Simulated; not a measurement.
Al(SeMe2)Et3 (C₈H₂₁AlSe). The state is a singlet with charge 0. Geometry PBE-D4/def2-SVP, basis def2-TZVP.

```tsv
run	HOMO (eV)	LUMO (eV)
A	-5.40	-1.12
B	-6.38	-0.43
C	-7.55	0.50
D	-9.34	2.88
E	-5.17	-1.33
```

Problem. The runs used BHLYP, HF, PBE, PBE0, r2SCAN. Estimate which is which.

Solution. A r2SCAN (0 % exact exchange); B PBE0 (25 % exact exchange); C BHLYP (50 % exact exchange); D HF (100 % exact exchange); E PBE (0 % exact exchange). Exact exchange lowers occupied and raises empty levels; among semilocal functionals meta-GGAs tend to open the gap a little, and such runs are hard to tell apart. The gap grows from 3.84 eV (PBE) to 12.22 eV (HF).

Timing: 5 timed runs behind this (inputs of 31 atoms) took 32 to 74 s of wall time each (median 60 s), on 4 threads of AMD EPYC. Among them: PBE-D4/def2-TZVP single point, 32 s. The hosts were shared, and the program was a development build.
